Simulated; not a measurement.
Reactions of `O[SiH](F)O[SiH2]Cl`.

Calculated with an electronic-structure code (gas phase, PBE0-D4/def2-TZVP geometries, no zero-point term in ΔE). CBS: MP2 limit from def2 TZ/QZ plus the TZ coupled-cluster correction, frozen cores. This one scheme is used for every species. DFT in def2-TZVPP. B3LYP here is the variant with VWN-RPA as its local correlation; programs differ in this. Elements past krypton have def2 core potentials. For Sn outer-core shells are correlated without core-valence functions, which leaves a few kJ/mol of doubt a bond. One conformer a species, not always the lowest.

```tsv
reaction	CCSD(T)/CBS(def2) (kJ/mol)
`O[SiH](F)O[SiH2]Cl` + `CO[SiH2]N` → `CO[SiH2]N[SiH2]Cl` + `O[SiH](O)F`	?
`O[SiH](F)O[SiH2]Cl` + `BC[SiH3]` → `B[SiH](O)F` + `[SiH3]CO[SiH2]Cl`	?
`O[SiH](F)O[SiH2]Cl` + `CCCCl` → `O[SiH](F)CCl` + `CCO[SiH2]Cl`	191
`O[SiH](F)O[SiH2]Cl` + `BN[SiH2][SiH3]` → `BN([SiH2][SiH3])[SiH2]Cl` + `O[SiH](O)F`	?
`O[SiH](F)O[SiH2]Cl` + `CCNC` → `CNC[SiH2]Cl` + `CO[SiH](O)F`	198
`O[SiH](F)O[SiH2]Cl` + `COCF` → `CO[SiH2]O[SiH](O)F` + `FCCl`	19
`O[SiH](F)O[SiH2]Cl` + `C=CNC` → `C=CN[SiH2]Cl` + `CO[SiH](O)F`	83
`O[SiH](F)O[SiH2]Cl` + `N=C=O` → `O=C=N[SiH2]Cl` + `O[SiH](O)F`	27
`O[SiH](F)O[SiH2]Cl` + `C[O][SnH3]` → `Cl[SiH2][O][SnH3]` + `CO[SiH](O)F`	-11
`O[SiH](F)O[SiH2]Cl` + `C[SiH2]N` → `C[SiH2]N[SiH2]Cl` + `O[SiH](O)F`	44
```

(1) Fill in the missing values. (Best estimate.)

Largest T1 diagnostic: 0.018, for `N=C=O`.

## Answers

(1) The calculation gave: `O[SiH](F)O[SiH2]Cl` + `CO[SiH2]N` → `CO[SiH2]N[SiH2]Cl` + `O[SiH](O)F`: +47.7 kJ/mol; `O[SiH](F)O[SiH2]Cl` + `BC[SiH3]` → `B[SiH](O)F` + `[SiH3]CO[SiH2]Cl`: +307.1 kJ/mol; `O[SiH](F)O[SiH2]Cl` + `BN[SiH2][SiH3]` → `BN([SiH2][SiH3])[SiH2]Cl` + `O[SiH](O)F`: +63.8 kJ/mol.

Wall times of runs on species here (4 to 15 atoms): PBE0-D4/def2-TZVPP single point (26 runs), 0.6 to 6.5 s each on 2 to 4 threads, plus one NVIDIA H100 GPU for 3 of the runs; PBE0-D4/def2-TZVP vibrational analysis (19 runs), 9.5 s to 5.1 min each on 2 to 4 threads. They ran on various AMD EPYC and Arm Neoverse processors (where recorded). Some hosts and some GPUs were shared, so the times are rough. The program was a development build.
